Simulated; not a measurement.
Values are calculated unless marked as measured or tabulated.
Fr66+, configuration [Ar] 3d2 4s1 (not the ground configuration).

Level of theory: Dirac Kohn-Sham, PBE, spin-unpolarised, spherical densities, point nucleus; open shells fill j = l - 1/2 first (a radial shooting solver on a logarithmic mesh with Libxc functionals).

Energy parts (hartree):
| part | energy |
|---|---|
| total | -19522.0111 |
| kinetic | 24112.0379 |
| electron-nucleus | -45600.4989 |
| Hartree | 2207.2806 |
| exchange-correlation | -240.8307 |

Orbitals (lengths in bohr, moments of r in powers of bohr):
orbital	occ.	eigenvalue (hartree)	<r^4>	<1/r>
1s1/2	2	-3909.525	2.616e-07	111.7
2s1/2	2	-865.2355	0.00003533	28.08
2p1/2	2	-841.1797	0.00002048	27.94
2p3/2	4	-732.8932	0.00003514	21.51
3s1/2	2	-331.9901	0.001039	10.87
3p1/2	2	-322.5448	0.0008643	10.77
3p3/2	4	-294.6225	0.001235	9.036
3d3/2	2	-281.7041	0.0007263	8.900
3d5/2	0	-275.5501	0.0008062	8.531
4s1/2	1	-171.8109	0.01249	5.530

The highest occupied level is 4s1/2 at -4675.2 eV. The configuration is held as typed, so some empty levels lie below it. Summed over all electrons, <r^2> = 0.3833 bohr^2, which gives a Langevin (diamagnetic) susceptibility term of -0.304 x 10^-6 cm^3/mol.

Time and hardware: the run behind this took 0.06 s of wall time on one thread (processor not recorded).
